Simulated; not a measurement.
The numbers below are computed, except where a source is named.
Species: Np72+. Configuration: [Ar] 3d3.

Level of theory: non-relativistic Kohn-Sham, TPSS, spin-polarised, spherical densities, point nucleus; open shells are filled with parallel spins first (spin-orbit coupling, left out, can overturn this in heavy ions); meta-GGA in the generalised Kohn-Sham scheme; relativity is left out, which matters for an element this heavy (a radial shooting solver on a logarithmic mesh with Libxc functionals).

Energy parts (hartree):
| part | energy |
|---|---|
| total | -20525.1621 |
| kinetic | 20524.0795 |
| electron-nucleus | -43018.5772 |
| Hartree | 2199.3946 |
| exchange-correlation | -230.0590 |

Orbitals (lengths in bohr, moments of r in powers of bohr; r(90%) holds 90 % of the orbital's charge):
orbital  occ.  eigenvalue (hartree)  r(90%)
1s up       1             -3986.216  0.0289
1s down     1             -3986.214  0.0289
2s up       1             -859.2308   0.103
2s down     1             -858.3720   0.103
2p up       3             -839.7532  0.0916
2p down     3             -839.1226  0.0915
3s up       1             -344.5588   0.231
3s down     1             -343.8072   0.231
3p up       3             -336.4059   0.222
3p down     3             -335.5312   0.223
3d up       3             -323.0412   0.196
3d down     0             -321.8383   0.197

The highest occupied level is 3d up at -8790.4 eV. The density falls to 0.001 e/bohr^3 at r = 0.49 bohr. The spin density at the nucleus is -14.48 e/bohr^3 (1s -1.09, 2s -52.29, 3s 38.90). Virial ratio -V/T = 2.00005. Summed over all electrons, <r^2> = 0.3080 bohr^2, which gives a Langevin (diamagnetic) susceptibility term of -0.244 x 10^-6 cm^3/mol. Spin moment in Bohr magnetons: 3.

The calculation behind this needed 0.1 s of wall time on one thread (processor not recorded).
